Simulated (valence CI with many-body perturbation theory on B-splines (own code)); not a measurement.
E1 line list for Cm⁶⁴⁺

Method: configuration interaction combined with many-body perturbation theory (CI+MBPT): four valence electrons over a frozen Dirac-Fock core [Ar] 3d10, a basis of 11 s, 11 p, 9 d, 7 f, 5 g, 2 h, 1 i functions for each j, with the one-electron correlation potential Σ1, the two-electron term Σ2, the three-electron term Σ3, Breit, model QED; selected CI, second order for the rest (own B-spline code, finite nucleus).

No measured spectrum was set against this ion. As an estimate, large intervals hold to a few tenths of a per cent, small ones and those within an open d or f shell to about a per cent.

Lines 201 to 250 of 269 in falling wavelength, among levels below 96.844 Ry, chosen from the strongest by gf and those to the six lowest levels. Wavelengths and rates use the calculated energies. Electric multipoles are in the length gauge, E1 and E2 with the static RPA response of the core. Weak lines are less certain than strong ones. Lines between different terms over intervals too small for the method are left out, as are lines whose strength nearly cancels. The highest levels of a list are the least certain.

Levels are named by their leading jj configuration (3d3/2^4 stands for four electrons in 3d with j = 3/2), which in mixed levels can hold well under half, so a name can repeat and another be missing. Letters in brackets count levels of one name in rising energy.

```tsv
λ vac (nm)	Upper	Lower	A (s⁻¹)	log gf	Branch %
1.990	(4s 4p1/2 4p3/2 4d3/2) J=2 [c]	(4s 4p1/2^2 4p3/2) J=1	3.52e+10	-1.98	0.4
1.985	(4s 4p1/2 4p3/2 4d3/2) J=1 [c]	(4s 4p1/2^2 4p3/2) J=1	2.77e+10	-2.31	0.4
1.974	(4s 4p1/2 4p3/2 4d5/2) J=2 [a]	(4s^2 4p1/2 4d3/2) J=2	5.19e+09	-2.82	0.3
1.968	(4s^2 4d3/2^2) J=2	(4s^2 4p1/2 4d3/2) J=1	9.95e+12	0.46	54.7
1.950	(4s 4p1/2 4p3/2 4d5/2) J=3 [a]	(4s^2 4p1/2 4d3/2) J=2	3.11e+08	-3.91	0.0
1.948	(4s 4p1/2 4p3/2 4d3/2) J=2 [b]	(4s 4p1/2^2 4p3/2) J=2	1.21e+12	-0.46	25.6
1.943	(4s^2 4p3/2 4d3/2) J=2	(4s^2 4p1/2 4p3/2) J=2	6.45e+12	0.26	59.5
1.937	(4s^2 4p3/2 4d3/2) J=3	(4s^2 4p1/2 4p3/2) J=2	7.28e+12	0.46	100.0
1.934	(4s^2 4p3/2 4d3/2) J=1	(4s^2 4p1/2 4p3/2) J=2	1.15e+12	-0.71	12.5
1.934	(4s 4p1/2 4p3/2 4d3/2) J=3 [b]	(4s 4p1/2^2 4p3/2) J=2	6.13e+12	0.38	78.1
1.931	(4s 4p1/2 4p3/2 4d3/2) J=1 [b]	(4s 4p1/2^2 4p3/2) J=2	5.27e+12	-0.05	66.5
1.931	(4s 4p1/2 4p3/2 4d5/2) J=3 [b]	(4s^2 4p1/2 4d3/2) J=2	1.41e+09	-3.26	0.1
1.928	(4s^2 4d3/2^2) J=0	(4s^2 4p1/2 4d3/2) J=1	1.83e+13	0.01	99.2
1.928	(4s 4p1/2 4p3/2 4d3/2) J=1 [d]	(4s 4p1/2^2 4p3/2) J=1	1.13e+13	0.28	77.0
1.927	(4s 4p1/2 4p3/2 4d5/2) J=1 [a]	(4s^2 4p1/2 4d3/2) J=2	4.12e+10	-2.16	3.0
1.926	(4s 4p1/2 4p3/2 4d3/2) J=2 [c]	(4s 4p1/2^2 4p3/2) J=2	9.05e+12	0.40	92.8
1.925	(4s^2 4p3/2 4d3/2) J=2	(4s^2 4p1/2 4p3/2) J=1	4.37e+12	0.08	40.4
1.921	(4s 4p1/2 4p3/2 4d3/2) J=1 [c]	(4s 4p1/2^2 4p3/2) J=2	3.17e+12	-0.28	42.3
1.920	(4s 4p1/2 4p3/2 4d3/2) J=3 [c]	(4s 4p1/2^2 4p3/2) J=2	2.25e+12	-0.06	31.2
1.918	(4s 4p1/2 4p3/2 4d3/2) J=2 [d]	(4s 4p1/2^2 4p3/2) J=1	7.07e+12	0.29	47.7
1.917	(4s 4p1/2 4p3/2 4d5/2) J=2 [b]	(4s^2 4p1/2 4d3/2) J=2	7.83e+10	-1.67	3.8
1.917	(4s^2 4p3/2 4d3/2) J=0	(4s^2 4p1/2 4p3/2) J=1	8.70e+12	-0.32	100.0
1.916	(4s^2 4p3/2 4d3/2) J=1	(4s^2 4p1/2 4p3/2) J=1	8.00e+12	0.12	87.0
1.915	(4s 4p1/2 4p3/2 4d3/2) J=0 [b]	(4s 4p1/2^2 4p3/2) J=1	8.77e+12	-0.32	67.0
1.912	(4s^2 4p1/2 4d3/2) J=1	(4s^2 4p1/2^2) J=0	1.22e+13	0.30	99.7
1.901	(4s 4p1/2 4p3/2 4d5/2) J=3 [c]	(4s^2 4p1/2 4d3/2) J=2	9.34e+08	-3.45	0.0
1.889	(4s 4p1/2 4p3/2 4d5/2) J=1 [b]	(4s^2 4p1/2 4d3/2) J=2	2.73e+09	-3.36	0.1
1.884	(4s^2 4d3/2^2) J=2	(4s^2 4p1/2 4d3/2) J=2	8.09e+12	0.33	44.5
1.867	(4s 4p1/2 4p3/2 4d3/2) J=1 [d]	(4s 4p1/2^2 4p3/2) J=2	4.86e+10	-2.12	0.3
1.864	(4s 4p1/2 4p3/2 4d5/2) J=1 [c]	(4s^2 4p1/2 4d3/2) J=2	5.69e+09	-3.05	0.2
1.859	(4s 4p1/2 4p3/2 4d5/2) J=2 [c]	(4s^2 4p1/2 4d3/2) J=2	2.78e+10	-2.14	0.5
1.858	(4s 4p1/2 4p3/2 4d3/2) J=2 [d]	(4s 4p1/2^2 4p3/2) J=2	3.46e+11	-1.05	2.3
1.854	(4s 4p1/2 4p3/2 4d5/2) J=3 [d]	(4s^2 4p1/2 4d3/2) J=2	3.05e+09	-2.96	0.1
1.847	(4s 4p1/2 4p3/2 4d5/2) J=2 [d]	(4s^2 4p1/2 4d3/2) J=2	1.02e+08	-4.58	0.0
1.821	(4s 4p1/2 4p3/2 4d5/2) J=2 [a]	(4s 4p1/2^2 4p3/2) J=1	5.07e+09	-2.90	0.3
1.781	(4s 4p1/2 4p3/2 4d5/2) J=1 [a]	(4s 4p1/2^2 4p3/2) J=1	3.39e+11	-1.32	25.0
1.773	(4s 4p1/2 4p3/2 4d5/2) J=2 [b]	(4s 4p1/2^2 4p3/2) J=1	1.19e+11	-1.55	5.8
1.767	(4s 4p1/2 4p3/2 4d5/2) J=2 [a]	(4s 4p1/2^2 4p3/2) J=2	5.78e+10	-1.87	3.8
1.748	(4s 4p1/2 4p3/2 4d5/2) J=1 [b]	(4s 4p1/2^2 4p3/2) J=1	5.22e+10	-2.14	1.8
1.748	(4s 4p1/2 4p3/2 4d5/2) J=3 [a]	(4s 4p1/2^2 4p3/2) J=2	1.72e+11	-1.26	11.9
1.746	(4s^2 4p3/2 4d5/2) J=2	(4s^2 4p1/2 4p3/2) J=2	1.04e+10	-2.63	1.5
1.744	(4s^2 4d3/2^2) J=2	(4s 4p1/2^2 4p3/2) J=1	2.44e+10	-2.25	0.1
1.733	(4s 4p1/2 4p3/2 4d5/2) J=3 [b]	(4s 4p1/2^2 4p3/2) J=2	9.58e+10	-1.52	4.8
1.731	(4s^2 4p3/2 4d5/2) J=2	(4s^2 4p1/2 4p3/2) J=1	6.41e+09	-2.84	1.0
1.730	(4s 4p1/2 4p3/2 4d5/2) J=1 [a]	(4s 4p1/2^2 4p3/2) J=2	5.80e+09	-3.11	0.4
1.727	(4s 4p1/2 4p3/2 4d5/2) J=1 [c]	(4s 4p1/2^2 4p3/2) J=1	4.80e+09	-3.19	0.1
1.726	(4s 4p1/2 4p3/2 4d5/2) J=0	(4s 4p1/2^2 4p3/2) J=1	6.41e+11	-1.54	27.7
1.723	(4s 4p1/2 4p3/2 4d5/2) J=2 [c]	(4s 4p1/2^2 4p3/2) J=1	3.14e+08	-4.16	0.0
1.722	(4s 4p1/2 4p3/2 4d5/2) J=2 [b]	(4s 4p1/2^2 4p3/2) J=2	9.29e+10	-1.69	4.5
1.713	(4s^2 4d3/2^2) J=0	(4s 4p1/2^2 4p3/2) J=1	2.09e+10	-3.04	0.1
```

Q: How does gf follow from A for the line at 1.722 nm?

A: gf = 1.4992 × (2J+1)_upper × A / σ², with σ = 5807457 cm⁻¹ and 2J+1 = 5: gf = 0.0206.

Cost: the calculation behind this took 3.2 min of wall time on one thread of Intel Xeon Platinum 8488C (Sapphire Rapids). The host was shared with other jobs, which can slow a run.
